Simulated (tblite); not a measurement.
Species: C₆H₈F (doublet state).
SMILES with atom numbers: `[CH2:1]=[C:2]1[CH2:3][CH2:4][C:5]([F:6])[CH2:7]1` (hydrogens: H8, H9 on C1; H10, H11 on C3; H12, H13 on C4; H14, H15 on C7)

Cartesian coordinates in Å at the GFN2-xTB level; atoms count from 1:
```xyz
15
C6H8F angstrom
C      2.1428    0.1987   -0.1281
C      0.8380    0.1328    0.0615
C     -0.1889    1.0148   -0.6033
C     -1.4999    0.2234   -0.5555
C     -1.2914   -0.6888    0.5975
F     -2.1475   -1.7246    0.7849
C      0.1376   -0.8508    0.9640
H      2.8257   -0.4590    0.3818
H      2.5817    0.9180   -0.7981
H     -0.2880    1.9385   -0.0273
H      0.1021    1.2832   -1.6177
H     -1.6523   -0.3494   -1.4818
H     -2.3778    0.8632   -0.4323
H      0.3251   -0.6127    2.0193
H      0.4885   -1.8793    0.8133
```

Computed values, GFN2-xTB/tblite, gas phase, harmonic and unscaled. This tight-binding method is rough: wavenumbers can miss measured ones by several per cent, in bad cases by 10 to 20. One conformer, not necessarily the lowest. Open shells enter through the occupations alone, without spin polarisation, and single modes of such species can be off by tens of per cent.

Harmonic wavenumbers (cm⁻¹): 59.5, 109.2, 252.4, 301.8, 397.4, 410.2, 511.4, 587.8, 680.4, 805.1, 860.6, 890.0, 896.5, 916.0, 946.0, 986.4, 1051.0, 1082.1, 1104.3, 1163.6, 1178.8, 1231.7, 1249.7, 1261.9, 1292.8, 1321.4, 1414.1, 1434.1, 1455.2, 1469.3, 1742.1, 2853.9, 2864.4, 2911.7, 2950.1, 2959.3, 3010.5, 3107.2, 3130.8.

A = 5475, B = 1993, C = 1533 MHz; mass 99.061 u (most abundant isotopes); point group C1, symmetry number 1; spin multiplicity 2.

Task: What is the zero-point energy?

Result: Half the sum of the wavenumbers: 26425 cm⁻¹ = 75.55 kcal/mol.

Task: Give the ideal-gas entropy at 500 K and 1 bar in the rigid-rotor, harmonic-oscillator model (classical rotation).

Result: Translation 42.28, rotation 28.90, vibration 29.66, spin (R ln 2) 1.38: S = 102.2 cal/(mol K).

Task: And Cp and H(500 K) − H(0)?

Result: Cp = 43.00 cal/(mol K), of which vibrations give 35.05 (their classical limit is 39 R = 77.5); H(500 K) − H(0) = 12.15 kcal/mol without the zero-point energy, 8.18 from vibrations.

Task: Which modes carry the vibrational entropy at 500 K?

Result: 59.5 cm⁻¹: 5.50; 109.2 cm⁻¹: 4.30; 252.4 cm⁻¹: 2.67; 301.8 cm⁻¹: 2.33; 397.4 cm⁻¹: 1.83; 410.2 cm⁻¹: 1.77 cal/(mol K); the other 33 give 11.28 together.

Task: Blend soft modes into free rotors: weight 1/[1 + (100 cm⁻¹/ν̃)⁴] for the oscillator and the rest for a rotor with moment μB/(μ + B), μ = h/(8π²ν), B = 10⁻⁴⁴ kg m². What vibrational entropy results?

Result: 27.81 cal/(mol K) in place of 29.66, which changes −T·S at 500 K by +0.93 kcal/mol.

Task: What must be added to the electronic energy to get the Gibbs energy at 500 K and 1 bar?

Result: ZPE + [H(500 K) − H(0)] − T·S = 75.55 + 12.15 − 51.11 = 36.59 kcal/mol.

Hindered rotation and anharmonicity are outside this model. Other conformers, if any are populated, would add a mixing term that is left out. The structure is chiral; the term R ln 2 for an equal mix with its mirror image is left out.

Timing: the GFN2-xTB harmonic vibrations run behind this (15 atoms in its input) needed 0.67 s of wall time on one thread of AMD EPYC. The host was shared, so the time is rough.
